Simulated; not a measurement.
The numbers below are computed, except where a source is named.
The dubnium ion Db+ inside a hard spherical wall (all orbitals vanish at R), configuration held at [Rn] 5f14 6d2 7s2 and not refilled when levels cross. Level of theory: scalar-relativistic Kohn-Sham, LDA (Slater exchange, Perdew-Wang correlation), spin-polarised, spherical densities, finite nucleus; open shells are filled with parallel spins first (spin-orbit coupling, left out, can overturn this in heavy ions); Fermi nuclear charge, rms radius 5.96 fm (estimated from 0.836 A^(1/3) + 0.57 fm) (a radial shooting solver on a logarithmic mesh with Libxc functionals). Eigenvalues in eV for spin up, with the zero of energy where the potential of the charges vanishes at infinity; a dash marks a level that is unbound or too diffuse for the functional's potential to be trusted. A positive occupied level is held by the wall or, in an anion where self-interaction has pushed it up, behind a barrier. The pressure on the wall is -dE/dV.

R (bohr) = free: E (hartree) -39429.3365; kinetic (hartree) 49605.916; e(6p) -46.201; e(5f) -32.494; e(7s) -14.020; e(6d) -11.366; e(7p, empty) -6.972; e(7d, empty) -2.128; pressure (GPa) 0
R (bohr) = 12: E (hartree) -39429.3365; kinetic (hartree) 49605.916; e(6p) -46.201; e(5f) -32.494; e(7s) -14.020; e(6d) -11.366; e(7p, empty) -6.971; e(7d, empty) -1.858; pressure (GPa) < 0.0001
R (bohr) = 10: E (hartree) -39429.3364; kinetic (hartree) 49605.916; e(6p) -46.199; e(5f) -32.491; e(7s) -14.018; e(6d) -11.363; e(7p, empty) -6.952; e(7d, empty) -1.404; pressure (GPa) 0.00124
R (bohr) = 8: E (hartree) -39429.3356; kinetic (hartree) 49605.928; e(6p) -46.153; e(5f) -32.444; e(7s) -13.980; e(6d) -11.323; e(7p, empty) -6.779; e(7d, empty) -0.035; pressure (GPa) 0.0548
R (bohr) = 6: E (hartree) -39429.3142; kinetic (hartree) 49606.122; e(6p) -45.585; e(5f) -31.845; e(7s) -13.432; e(6d) -10.799; e(7p, empty) -5.317; e(7d, empty) 4.928; pressure (GPa) 2.22
R (bohr) = 5: E (hartree) -39429.2351; kinetic (hartree) 49606.656; e(6p) -44.384; e(5f) -30.552; e(7s) -11.971; e(6d) -9.594; e(7p, empty) -2.237; e(7d, empty) 12.057; pressure (GPa) 14.2
R (bohr) = 3: E (hartree) -39426.9491; kinetic (hartree) 49617.666; e(6p) -32.999; e(5f) -17.741; e(7s) 13.860; e(6d) 5.995; e(7p, empty) 39.869; e(7d, empty) 77.463; pressure (GPa) 1130
R (bohr) = 2.5: E (hartree) -39423.0126; kinetic (hartree) 49635.133; e(6p) -20.860; e(5f) -5.044; e(7s) 47.604; e(6d) 24.066; e(7p, empty) 87.008; e(7d, empty) 138.77; pressure (GPa) 4950
R (bohr) = 2: E (hartree) -39409.5894; kinetic (hartree) 49689.984; e(6p) 12.380; e(5f) 24.477; e(7s) 138.17; e(6d) 71.815; e(7p, empty) 202.08; e(7d, empty) 277.02; pressure (GPa) 28600
R (bohr) = 1.5: E (hartree) -39351.0822; kinetic (hartree) 49905.451; e(6p) 133.29; e(5f) 106.56; e(7s) 425.92; e(6d) 231.57; e(7p, empty) 540.68; e(7d, empty) 655.23; pressure (GPa) 250000

Time and hardware: 10 timed runs behind this needed 0.34 to 0.4 s of wall time each (median 0.37 s), on one thread (processor not recorded).
